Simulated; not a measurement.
Reactions of `BCS`.

Program: an electronic-structure code. Geometries: PBE0-D4/def2-TZVP. ΔE: electronic, gas phase. CBS: MP2 limit from def2 TZ/QZ plus the TZ coupled-cluster correction, frozen cores. This one scheme is used for every species, atoms too. Functionals use def2-TZVPP. Open shells (•) are unrestricted, without spin–orbit coupling. Spin–orbit coupling would lower the free atoms: a little for B, C, S. For As, Ge outer-core shells are correlated without core-valence functions, so the limit isn't a true one: a few kJ/mol of doubt a bond, and 10 to 20 or more in all where bonds break to atoms. Scalar relativity is left out up to krypton. Each species was taken in one conformer, which may not be the lowest. Close contacts that the SMILES don't draw, and that count in the energies: O···B 1.68 Å in `BCO`.

```json
{"reaction": "`BCS` + CH₃SH → `CSCS` + BH₃", "r2SCAN-D4 (kJ/mol)": "47", "ωB97X-V (kJ/mol)": "44", "PBE-D4 (kJ/mol)": "45", "PBE0-D4 (kJ/mol)": "46", "CCSD(T)/CBS(def2) (kJ/mol)": "42"}
{"reaction": "`BCS` + H₂O → `BCO` + H₂S", "r2SCAN-D4 (kJ/mol)": "33", "ωB97X-V (kJ/mol)": "36", "PBE-D4 (kJ/mol)": "31", "PBE0-D4 (kJ/mol)": "38", "CCSD(T)/CBS(def2) (kJ/mol)": "45"}
{"reaction": "`BCS` + `C1O[AsH][SiH2]1` → `BC1O[AsH][SiH2]1` + CH₃SH", "r2SCAN-D4 (kJ/mol)": "-31", "ωB97X-V (kJ/mol)": "-21", "PBE-D4 (kJ/mol)": "-36", "PBE0-D4 (kJ/mol)": "-31", "CCSD(T)/CBS(def2) (kJ/mol)": "-24"}
{"reaction": "`BCS` + `N=CO` → `BOC=N` + CH₃SH", "r2SCAN-D4 (kJ/mol)": "-108", "ωB97X-V (kJ/mol)": "-110", "PBE-D4 (kJ/mol)": "-103", "PBE0-D4 (kJ/mol)": "-105", "CCSD(T)/CBS(def2) (kJ/mol)": "-112"}
{"reaction": "`BCS` + `[SH][GeH3]` → `SC[S][GeH3]` + BH₃", "r2SCAN-D4 (kJ/mol)": "66", "ωB97X-V (kJ/mol)": "62", "PBE-D4 (kJ/mol)": "63", "PBE0-D4 (kJ/mol)": "64", "CCSD(T)/CBS(def2) (kJ/mol)": "57"}
{"reaction": "`BCS` → B• + C• + 5 H• + S•", "r2SCAN-D4 (kJ/mol)": "2711", "ωB97X-V (kJ/mol)": "2709", "PBE-D4 (kJ/mol)": "2734", "PBE0-D4 (kJ/mol)": "2708", "CCSD(T)/CBS(def2) (kJ/mol)": "2688"}
{"reaction": "`BCS` + trichlorosilane → `B[Si](Cl)(Cl)Cl` + CH₃SH", "r2SCAN-D4 (kJ/mol)": "16", "ωB97X-V (kJ/mol)": "16", "PBE-D4 (kJ/mol)": "11", "PBE0-D4 (kJ/mol)": "13", "CCSD(T)/CBS(def2) (kJ/mol)": "17"}
{"reaction": "`BCS` + `OC(F)F` → `BCOC(F)F` + H₂S", "r2SCAN-D4 (kJ/mol)": "39", "ωB97X-V (kJ/mol)": "37", "PBE-D4 (kJ/mol)": "42", "PBE0-D4 (kJ/mol)": "43", "CCSD(T)/CBS(def2) (kJ/mol)": "42"}
{"reaction": "`BCS` + `N[SiH3]` → `BN[SiH3]` + CH₃SH", "r2SCAN-D4 (kJ/mol)": "-141", "ωB97X-V (kJ/mol)": "-139", "PBE-D4 (kJ/mol)": "-141", "PBE0-D4 (kJ/mol)": "-140", "CCSD(T)/CBS(def2) (kJ/mol)": "-141"}
{"reaction": "`BCS` → `[CH2]` (triplet) + `BS`", "r2SCAN-D4 (kJ/mol)": "296", "ωB97X-V (kJ/mol)": "335", "PBE-D4 (kJ/mol)": "325", "PBE0-D4 (kJ/mol)": "319", "CCSD(T)/CBS(def2) (kJ/mol)": "322"}
```

Largest T1 diagnostic: 0.015, for `BOC=N`.

Wall-clock times of runs on species here (3 to 11 atoms): PBE-D4/def2-TZVPP single point (21 runs), 0.2 to 4.3 s each; PBE0-D4/def2-TZVPP single point (21 runs), 0.2 to 5.5 s each; r2SCAN-D4/def2-TZVPP single point (21 runs), 0.45 to 9 s each; PBE0-D4/def2-TZVP relaxation (21 runs), 0.6 to 80 s each; CCSD(T)/def2-TZVPP single point (21 runs), 0.3 s to 3.4 min each; PBE0-D4/def2-TZVP vibrational analysis (18 runs), 0.8 s to 3.7 min each. They ran on 2 to 4 threads of various AMD EPYC, Arm Neoverse and Intel Xeon processors (where recorded). Some hosts were shared, so the times are rough. The program was a development build.
